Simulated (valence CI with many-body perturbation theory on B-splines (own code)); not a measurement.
## Lv111+: electric-dipole lines

Level of theory: configuration interaction combined with many-body perturbation theory (CI+MBPT): three valence electrons over a frozen Dirac-Fock core [He], a basis of 11 s, 11 p, 9 d, 7 f, 5 g, 2 h, 1 i functions for each j, with the one-electron correlation potential Σ1, the two-electron term Σ2, the three-electron term Σ3, Breit, model QED; selected CI, second order for the rest (own B-spline code, finite nucleus).

No measured spectrum was set against this ion. As an estimate, large intervals hold to a few tenths of a per cent, small ones and those within an open d or f shell to about a per cent. The start configuration was taken from a lighter ion of the sequence.

Lines 151 to 200 of 296 in falling wavelength, among levels below 50040 eV, chosen from the strongest by gf and those to the six lowest levels. Wavelengths and rates use the calculated energies. Electric multipoles are in the length gauge, E1 and E2 with the static RPA response of the core. Weak lines are less certain than strong ones. Lines between different terms over intervals too small for the method are left out, as are lines whose strength nearly cancels. The highest levels of a list are the least certain.

Levels are named by their leading jj configuration (3d3/2^4 stands for four electrons in 3d with j = 3/2), which in mixed levels can hold well under half, so a name can repeat and another be missing. Letters in brackets count levels of one name in rising energy.

```
λ vac (nm)                       Upper                       Lower   A (s⁻¹)  S (a.u.)
   0.08529          (2s 2p3/2^2) J=1/2          (2s^2 2p3/2) J=3/2  1.50e+15  9.20e-04
   0.08528       (2p1/2 2p3/2^2) J=5/2      (2s 2p1/2 2p3/2) J=5/2  1.40e+15  2.56e-03
   0.08527          (2s 2p3/2^2) J=3/2          (2s^2 2p3/2) J=3/2  2.94e+15  3.60e-03
   0.08526     (2s 2p3/2 3s) J=3/2 [b]             (2s^2 3s) J=1/2  1.81e+15  2.22e-03
   0.08515       (2p1/2 2p3/2^2) J=3/2  (2s 2p1/2 2p3/2) J=3/2 [a]  1.44e+15  1.75e-03
   0.08511       (2p1/2 2p3/2^2) J=5/2  (2s 2p1/2 2p3/2) J=3/2 [a]  4.55e+13  8.31e-05
   0.08451             (2p3/2^3) J=3/2          (2s 2p3/2^2) J=5/2  7.76e+14  9.25e-04
   0.08436       (2p1/2 2p3/2^2) J=1/2  (2s 2p1/2 2p3/2) J=3/2 [a]  1.36e+13  8.09e-06
   0.06106          (2s^2 3p1/2) J=1/2  (2s 2p1/2 2p3/2) J=3/2 [b]  1.26e+14  2.84e-05
   0.06077     (2s 2p1/2 3s) J=1/2 [a]  (2s 2p1/2 2p3/2) J=3/2 [b]  1.23e+14  2.73e-05
   0.06070         (2s 2p1/2 3s) J=3/2  (2s 2p1/2 2p3/2) J=3/2 [b]  4.27e+14  1.88e-04
   0.06064  (2p1/2 2p3/2 3s) J=3/2 [b]       (2p1/2 2p3/2^2) J=1/2  8.86e+14  3.90e-04
   0.06060     (2s 2p3/2 3s) J=3/2 [a]          (2s 2p3/2^2) J=1/2  9.22e+14  4.05e-04
   0.06050          (2p1/2^2 3s) J=1/2       (2p1/2^2 2p3/2) J=3/2  2.72e+15  5.95e-04
   0.06048          (2s^2 3p1/2) J=1/2  (2s 2p1/2 2p3/2) J=3/2 [a]  5.68e+13  1.24e-05
   0.06041     (2s 2p1/2 3s) J=1/2 [b]  (2s 2p1/2 2p3/2) J=3/2 [b]  1.61e+15  3.50e-04
   0.06033      (2p1/2 2p3/2 3s) J=5/2       (2p1/2 2p3/2^2) J=5/2  1.28e+15  8.35e-04
   0.06032  (2p1/2 2p3/2 3s) J=3/2 [a]       (2p1/2 2p3/2^2) J=3/2  1.29e+15  5.59e-04
   0.06026  (2p1/2 2p3/2 3s) J=3/2 [b]       (2p1/2 2p3/2^2) J=5/2  2.01e+15  8.67e-04
   0.06025      (2p1/2 2p3/2 3s) J=1/2       (2p1/2 2p3/2^2) J=3/2  2.14e+15  4.61e-04
   0.06021         (2s 2p3/2 3s) J=1/2          (2s 2p3/2^2) J=3/2  2.33e+15  5.01e-04
   0.06021         (2s 2p1/2 3s) J=3/2      (2s 2p1/2 2p3/2) J=5/2  2.10e+15  9.07e-04
   0.06019     (2s 2p1/2 3s) J=1/2 [a]  (2s 2p1/2 2p3/2) J=3/2 [a]  2.38e+15  5.12e-04
   0.06014             (2s^2 3s) J=1/2          (2s^2 2p3/2) J=3/2  2.75e+15  5.91e-04
   0.06014         (2s 2p3/2 3s) J=5/2          (2s 2p3/2^2) J=5/2  1.32e+15  8.48e-04
   0.06014     (2s 2p3/2 3s) J=3/2 [b]          (2s 2p3/2^2) J=3/2  1.23e+15  5.28e-04
   0.06012         (2s 2p1/2 3s) J=3/2  (2s 2p1/2 2p3/2) J=3/2 [a]  1.86e+14  7.99e-05
   0.05995     (2s 2p3/2 3s) J=3/2 [a]          (2s 2p3/2^2) J=5/2  2.11e+15  8.96e-04
   0.05878  (2s 2p1/2 3p1/2) J=1/2 [b]          (2s^2 2p3/2) J=3/2  2.60e+13  5.21e-06
   0.05009  (2s 2p1/2 3d3/2) J=3/2 [a]  (2s 2p1/2 2p3/2) J=3/2 [b]  7.45e+14  1.85e-04
   0.05004      (2s 2p1/2 3d3/2) J=5/2  (2s 2p1/2 2p3/2) J=3/2 [b]  1.58e+14  5.86e-05
   0.05000  (2s 2p1/2 3d3/2) J=3/2 [b]  (2s 2p1/2 2p3/2) J=3/2 [b]  3.52e+14  8.67e-05
   0.04999       (2p1/2^2 3d3/2) J=3/2       (2p1/2^2 2p3/2) J=3/2  1.65e+15  4.07e-04
   0.04998      (2s 2p1/2 3d3/2) J=1/2  (2s 2p1/2 2p3/2) J=3/2 [b]  5.00e+14  6.16e-05
   0.04976  (2s 2p1/2 3d3/2) J=3/2 [a]      (2s 2p1/2 2p3/2) J=5/2  2.60e+13  6.32e-06
   0.04970      (2s 2p1/2 3d3/2) J=5/2      (2s 2p1/2 2p3/2) J=5/2  1.46e+15  5.31e-04
   0.04970  (2s 2p1/2 3d3/2) J=3/2 [a]  (2s 2p1/2 2p3/2) J=3/2 [a]  8.59e+14  2.08e-04
   0.04966  (2s 2p1/2 3d3/2) J=3/2 [b]      (2s 2p1/2 2p3/2) J=5/2  3.78e+14  9.15e-05
   0.04964      (2s 2p1/2 3d3/2) J=5/2  (2s 2p1/2 2p3/2) J=3/2 [a]  8.77e+13  3.18e-05
   0.04963          (2s^2 3d3/2) J=3/2          (2s^2 2p3/2) J=3/2  1.67e+15  4.04e-04
   0.04961  (2s 2p1/2 3d3/2) J=3/2 [b]  (2s 2p1/2 2p3/2) J=3/2 [a]  6.36e+14  1.53e-04
   0.04959      (2s 2p1/2 3d3/2) J=1/2  (2s 2p1/2 2p3/2) J=3/2 [a]  2.27e+14  2.74e-05
   0.04930  (2s 2p1/2 3p3/2) J=3/2 [b]          (2s^2 2p3/2) J=3/2  1.77e+13  4.19e-06
   0.04850  (2s 2p1/2 3d5/2) J=5/2 [a]  (2s 2p1/2 2p3/2) J=3/2 [b]  9.52e+14  3.22e-04
   0.04841      (2s 2p1/2 3d5/2) J=3/2      (2s 2p1/2 2p3/2) J=1/2  7.53e+15  1.69e-03
   0.04841  (2s 2p1/2 3d5/2) J=5/2 [b]  (2s 2p1/2 2p3/2) J=3/2 [b]  7.92e+15  2.66e-03
   0.04840       (2p1/2^2 3d5/2) J=5/2       (2p1/2^2 2p3/2) J=3/2  9.92e+15  3.33e-03
   0.04840      (2s 2p1/2 3d5/2) J=3/2  (2s 2p1/2 2p3/2) J=3/2 [b]  1.69e+15  3.79e-04
   0.04819  (2s 2p1/2 3d5/2) J=5/2 [a]      (2s 2p1/2 2p3/2) J=5/2  1.41e+14  4.68e-05
   0.04814      (2s 2p1/2 3d5/2) J=7/2      (2s 2p1/2 2p3/2) J=5/2  1.00e+16  4.42e-03
```

Run time: the calculation behind this needed 1.8 min on one thread of Arm Neoverse V1. The host was shared, so the time is rough.
